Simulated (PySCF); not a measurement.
This PySCF input asks for the NMR shieldings of `[GeH3][C@@H]1CC[C@@H](F)C1`, C5H11FGe; the geometry comes from GFN2-xTB.

```python
import basis_set_exchange as bse
import numpy as np
from pyscf import gto, dft
from pyscf.prop import nmr

atoms = """
F    -2.293829   -0.956530   -1.266617
C    -1.327293   -1.227551   -0.312184
C    -1.561636   -0.344154    0.922772
C    -0.286868    0.490595    1.082723
C     0.284400    0.570524   -0.331549
Ge    2.174911    1.135858   -0.394779
C     0.051045   -0.844902   -0.855807
H    -1.423107   -2.299180   -0.107062
H    -2.418105    0.300247    0.721052
H    -1.781351   -0.936443    1.809394
H    -0.486728    1.472565    1.510105
H     0.419003   -0.029774    1.735828
H    -0.325562    1.263561   -0.918332
H     3.022852    0.183866    0.388139
H     2.367048    2.498218    0.189866
H     2.705409    1.166482   -1.791217
H     0.799617   -1.529156   -0.450744
H     0.071435   -0.907908   -1.943246
"""
names = dict.fromkeys(["F", "C", "Ge", "H"], "pcSseg-1")
basis = {el: gto.basis.parse(bse.get_basis(n, elements=[el], fmt="nwchem")) for el, n in names.items()}
mol = gto.M(atom=atoms, basis=basis, charge=0, verbose=0)
mf = dft.RKS(mol, xc="PBE0")
mf.grids.level = 2
mf.grids.alignment = dft.numint.BLKSIZE   # the property module wants whole blocks of grid points
mf.conv_tol = 1e-9
mf.kernel()

calc = nmr.RKS(mf)   # GIAO
C = mf.mo_coeff
Co = C[:, mf.mo_occ > 0]
resp = mf.gen_response(singlet=True, hermi=2)
def vind(x):   # induced exchange potential for any number of trial vectors
    d = np.einsum("pi,xij,qj->xpq", C, 2 * x.reshape(-1, C.shape[1], Co.shape[1]), Co, optimize=True)
    return np.einsum("xpq,pi,qj->xij", resp(d - d.transpose(0, 2, 1)), C, Co, optimize=True).ravel()
mo1, _ = nmr.rhf.solve_mo1(calc, with_cphf=vind)
sigma = calc.kernel(mo1)
for i, s in enumerate(sigma):   # ppm
    w = np.linalg.eigvalsh((s + s.T) / 2)
    print("%2d %-2s iso %8.1f  s11 %8.1f  s22 %8.1f  s33 %8.1f" % (i, mol.atom_pure_symbol(i), w.mean(), *w))
```

Question: Give the expected output.

Answer: 
```
 0 F  iso    359.7  s11    293.6  s22    361.5  s33    424.2
 1 C  iso     88.0  s11     51.7  s22     80.7  s33    131.6
 2 C  iso    148.0  s11    121.5  s22    152.3  s33    170.3
 3 C  iso    151.9  s11    122.2  s22    158.2  s33    175.3
 4 C  iso    162.4  s11    141.1  s22    169.1  s33    177.0
 5 Ge iso   1551.5  s11   1445.9  s22   1512.2  s33   1696.6
 6 C  iso    142.7  s11    119.3  s22    144.4  s33    164.5
 7 H  iso     26.3  s11     23.0  s22     26.0  s33     30.1
 8 H  iso     29.7  s11     25.2  s22     27.9  s33     36.0
 9 H  iso     29.4  s11     24.6  s22     27.4  s33     36.0
10 H  iso     29.6  s11     23.9  s22     28.4  s33     36.4
11 H  iso     30.5  s11     24.2  s22     31.1  s33     36.3
12 H  iso     30.1  s11     25.6  s22     29.0  s33     35.8
13 H  iso     28.6  s11     22.0  s22     24.0  s33     39.7
14 H  iso     28.1  s11     21.1  s22     23.0  s33     40.2
15 H  iso     28.1  s11     21.1  s22     23.0  s33     40.2
16 H  iso     30.4  s11     24.4  s22     31.0  s33     35.6
17 H  iso     29.4  s11     24.5  s22     28.2  s33     35.5
```

These numbers come from an equivalent density-fitted implementation of the same equations, which agrees with the script to about 0.01 ppm for H and up to a few tenths of a ppm for heavy atoms, so last digits may differ.

Relativistic effects, spin–orbit coupling among them, are left out; they matter for Ge and for the light atoms bonded to it.

Size and cost of the density-fitted run: 198 basis functions, 26 s wall time on 1 thread of an AMD EPYC 9R14, shared host; peak memory 0.94 GiB.
